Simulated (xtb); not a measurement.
C3H2O, SMILES O=C=C=C. All values are semi-empirical tight-binding results from xtb (GFN2-xTB unless named), good for trends rather than for accurate numbers. Coordinates come from a GFN2-xTB optimisation.

Optimised geometry:

Bonded distances (Å): C1–C2 1.314, C1–H5 1.081, C1–H6 1.084, C2–C3 1.272, C3–O4 1.170. Bond angles (°): C2–C1–H5 120.9, C2–C1–H6 122.9, H5–C1–H6 116.2, C1–C2–C3 160.2, C2–C3–O4 168.7.

```
Quantity                                              Result
---------------------------------------------  -------------
point group as xtb finds it                               Cs
orbital gap                                          1.72 eV
dipole moment                                         2.87 D
zero-point energy                              22.7 kcal/mol
G − E(el) at 298.15 K (modified RRHO)           6.5 kcal/mol
static polarisability (D4 model)                  36.7 bohr³
solvation energy, GFN2-xTB/ALPB(water)         -1.2 kcal/mol
solvation energy, GFN2-xTB/ALPB(acetonitrile)  -4.7 kcal/mol
```

Computed IR lines (harmonic; lines under 4 % of the strongest left out, lines within 3 cm⁻¹ merged):
ν (cm⁻¹): 1775 (w), 2314 (vs) (against the strongest line: vs over 80 %, s over 45 %, m over 15 %, w over 4 %, vw less)

Computed atomic charges and the Wiberg bond orders between heavy atoms:
charges (e) C1 -0.02, C2 -0.10, C3 0.23, O4 -0.24, H5 0.07, H6 0.06. Bond orders C1–C2 1.84, C2–C3 1.83, C3–O4 1.94.
